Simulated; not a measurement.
The numbers below are computed, except where a source is named.
Task: Species: the radon ion Rn58+. Configuration: [Ar] 3d10. Level of theory: non-relativistic Kohn-Sham, TPSS, spin-polarised, spherical densities, point nucleus; meta-GGA in the generalised Kohn-Sham scheme; relativity is left out, which matters for an element this heavy (a radial shooting solver on a logarithmic mesh with Libxc functionals). Some entries of the table are withheld. Estimate them.

orbital,occ.,eigenvalue (eV),<1/r> (bohr^-1)
1s,2,-90734.47,85.47
2s,2,-18232.99,20.26
2p,6,(1),20.28
3s,2,-6778.915,8.136
3p,6,-6543.622,8.087
3d,10,-6118.071,8.002
4s,0,(2),4.247
4p,0,(3),4.205

Result: 
(1) 2p eigenvalue (eV): -17723.65
(2) 4s eigenvalue (eV): -3498.247
(3) 4p eigenvalue (eV): -3394.032

Cost: the calculation behind this took 0.16 s of wall time on one thread (processor not recorded).
